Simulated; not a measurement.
Reactions of AlH6NOSi, SMILES `[NH2][AlH][SiH2]O`.

Isolated molecules relaxed with PBE0-D4/def2-TZVP; ΔE leaves out vibrations. CBS: MP2 limit from def2 TZ/QZ plus the TZ coupled-cluster correction, frozen cores. This one scheme is used for every species, atoms too. Open shells (•) are unrestricted, without spin–orbit coupling. Spin–orbit coupling would lower the free atoms: a little for Al, O, Si. Each species was taken in one conformer, which may not be the lowest.

(1) Order these by ΔE at CCSD(T)/CBS, lowest first. (An estimate is asked.)
A. `[NH2][AlH][SiH2]O` + H₂O → `[OH][AlH][SiH2]O` + NH₃
B. `[NH2][AlH][SiH2]O` + H–F → `O[SiH2][AlH][F]` + NH₃
C. `[NH2][AlH][SiH2]O` → `[NH2][AlH][OH]` + `[SiH2]`
D. `[NH2][AlH][SiH2]O` + `C[SiH](O)O[SiH3]` → `C[SiH](O)O[SiH2]O` + `[NH2][AlH][SiH3]`
E. `[NH2][AlH][SiH2]O` + `BO` → `B[O][AlH][NH2]` + `O[SiH3]`
F. `[NH2][AlH][SiH2]O` + CH₃NH₂ → `CN[SiH2]O` + `[NH2][AlH2]`
G. `[NH2][AlH][SiH2]O` + `COC[SiH2]O` → `O[SiH2]C[SiH2]O` + `C[O][AlH][NH2]`
H. `[NH2][AlH][SiH2]O` → Al• + 6 H• + N• + O• + Si•

Largest T1 diagnostic: 0.018, for Al•.

## Answers

(1) G (-64.5 kcal/mol), E (-35.0 kcal/mol), B (-21.4 kcal/mol), F (-18.8 kcal/mol), D (-11.1 kcal/mol), A (-9.2 kcal/mol), C (+41.3 kcal/mol), H (+771.1 kcal/mol).

Wall times of runs on species here: PBE0-D4/def2-TZVP vibrational analysis (16 runs), 0.8 s to 2.7 min each. They ran on 2 to 4 threads of various AMD EPYC, Arm Neoverse and Intel Xeon processors (where recorded). Some shared hosts; development build.
